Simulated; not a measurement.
Reaction (redistribution): `[F][Ge]([F])([F])[F]` + `C[CH2][Ga]([OH])[F]` → `[OH][Ge]([F])([F])[F]` + `C[CH2][Ga]([F])[F]`

Isolated molecules relaxed with PBE0-D4/def2-TZVP; ΔE leaves out vibrations. CCSD(T)/CBS is the MP2 limit (def2-TZVPP, def2-QZVPP) plus CCSD(T) − MP2 in def2-TZVPP, frozen cores. For Ga, Ge outer-core shells are correlated without core-valence functions, which leaves a few kJ/mol of doubt a bond. Scalar relativity is left out up to krypton. Each species was taken in one conformer, which may not be the lowest.

`[F][Ge]([F])([F])[F]`:

Cartesian coordinates in Å:
```
F 0.881 0.282 1.416
Ge 0.000 0.000 0.000
F 0.531 -1.437 -0.718
F -1.644 -0.132 0.376
F 0.231 1.286 -1.074
```

`C[CH2][Ga]([OH])[F]`:

```xyz
11

C    -1.412   -0.176   -0.226
C    -0.030   -0.545   -0.750
Ga    1.462    0.207    0.268
O     1.432    1.252    1.709
F     3.120   -0.120   -0.201
H    -2.199   -0.625   -0.837
H    -1.564   -0.521    0.800
H    -1.576    0.905   -0.233
H     0.114   -1.629   -0.762
H     0.102   -0.217   -1.786
H     0.551    1.469    2.019
```

`[OH][Ge]([F])([F])[F]`:

Cartesian coordinates in Å:
```
O 0.038 -0.799 1.150
Ge 0.161 0.165 -0.279
F 1.794 0.234 -0.727
F -0.730 -0.473 -1.583
F -0.405 1.755 -0.049
H -0.859 -0.881 1.487
```

`C[CH2][Ga]([F])[F]`:

```xyz
10

C     0.574   -0.970    0.732
C    -0.224    0.318    0.570
Ga   -0.491    0.875   -1.278
F     0.118    0.002   -2.668
F    -1.363    2.303   -1.784
H     0.686   -1.222    1.790
H     1.575   -0.884    0.306
H     0.087   -1.814    0.241
H    -1.220    0.234    1.013
H     0.258    1.158    1.078
```

```
                species  CCSD(T)/CBS(def2) energy (Eh)
 `[F][Ge]([F])([F])[F]`                    -2475.42984
  `C[CH2][Ga]([OH])[F]`                    -2178.71042
`[OH][Ge]([F])([F])[F]`                    -2451.40975
   `C[CH2][Ga]([F])[F]`                    -2202.73789
```

Work out ΔE.

ΔE = (-2451.40975) + (-2202.73789) − (-2475.42984) − (-2178.71042) = -0.00738 Eh = -19.4 kJ/mol.

Largest T1 diagnostic among the species: 0.013.

At CCSD(T), def2-SVP lies −4.4 kJ/mol from the extrapolated value and def2-TZVPP +0.9 kJ/mol. In def2-TZVPP, CCSD(T) changes the Hartree–Fock value by +7.0 kJ/mol (the triples alone add +1.0 kJ/mol) and MP2 changes it by +7.5 kJ/mol. Leaving LDA and LC-ωPBE aside and taking each functional with its dispersion term where it has one, the values, not all of them listed here, spread over 3.7 kJ/mol, from BHLYP-D4 to B97M-V.

Wall-clock times of runs on species here (5 to 11 atoms): LC-wPBE/def2-TZVPP single point (4 runs), 0.75 to 3.3 s each on 4 threads; BHLYP-D4/def2-TZVPP single point (4 runs), 0.8 to 4 s each on 4 threads; B97M-V/def2-TZVPP single point (4 runs), 1.6 to 12 s each on 4 threads; CCSD(T)/def2-QZVPP single point, 9 s on one NVIDIA H100 GPU, with 2 threads; PBE0-D4/def2-TZVP relaxation (4 runs), 6 s to 3 min each on 4 threads; CCSD(T)/def2-TZVPP single point (4 runs), 6 s to 5.4 min each on 4 threads. They ran on various AMD EPYC, Arm Neoverse and Intel Xeon processors. The hosts and some GPUs were shared, and the program was a development build.
